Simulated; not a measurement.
The mendelevium ion Md+, configuration [Rn] 5f12 6d1 7s1 (not the ground configuration). Method: scalar-relativistic Kohn-Sham, PBE, spin-polarised, spherical densities, finite nucleus; open shells are filled with parallel spins first (spin-orbit coupling, left out, can overturn this in heavy ions); Fermi nuclear charge, rms radius 5.89 fm (estimated from 0.836 A^(1/3) + 0.57 fm); computed with a radial shooting solver on a logarithmic mesh with Libxc functionals.

Local quantities along the radius. ELF = 1/(1 + alpha^2) is the electron localisation function; alpha = (tau - tau_W)/tau_unif compares the Pauli kinetic energy density with that of the uniform gas (summed over spins); 4 pi r^2 rho is in e/bohr; r v_xc is r times the local exchange-correlation potential of spin up (hartree bohr). tau is taken from the large components.

r (bohr),ELF,alpha,4 pi r^2 rho,r v_xc
0.001096,1.000,0.02072,40.76,-0.1961
0.001497,0.999,0.02597,57.37,-0.2279
0.002062,0.999,0.03467,78.80,-0.2685
0.002816,0.998,0.04940,102.8,-0.3152
0.003879,0.994,0.07820,127.3,-0.3679
0.005299,0.981,0.1376,145.2,-0.4192
0.007297,0.927,0.2811,150.9,-0.4649
0.009969,0.723,0.6183,142.7,-0.4972
0.01373,0.403,1.218,131.2,-0.5200
0.01891,0.363,1.325,139.5,-0.5747
0.02583,0.606,0.8064,175.0,-0.7201
0.03557,0.749,0.5791,204.1,-0.8551
0.04859,0.577,0.8569,185.0,-0.8954
0.06692,0.350,1.362,162.1,-0.9118
0.09142,0.606,0.8064,192.4,-1.137
0.1259,0.650,0.7344,182.8,-1.245
0.172,0.323,1.448,130.7,-1.161
0.2369,0.629,0.7672,148.6,-1.450
0.3236,0.641,0.7491,115.9,-1.474
0.4456,0.293,1.554,57.69,-1.220
0.6088,0.621,0.7815,53.17,-1.448
0.8384,0.523,0.9548,36.28,-1.420
1.145,0.460,1.082,20.17,-1.315
1.577,0.507,0.9858,9.967,-1.189
2.155,0.305,1.508,3.513,-0.9670
2.968,0.244,1.760,1.113,-0.8136
4.054,0.357,1.343,0.3820,-0.6343
5.583,0.130,2.586,0.07349,-0.4838
7.627,0.005,14.29,0.005555,-0.3157

On this mesh the ELF has minima near r = 0.016, 0.067, 0.17, 0.45, 0.98, 2.5 bohr, which separate the shells, and maxima near 0.036 (0.75), 0.11 (0.70), 0.28 (0.71), 0.61 (0.62), 1.6 (0.51), 4.1 (0.36).

Cost: the run behind this took 0.4 s of wall time on one thread (processor not recorded).
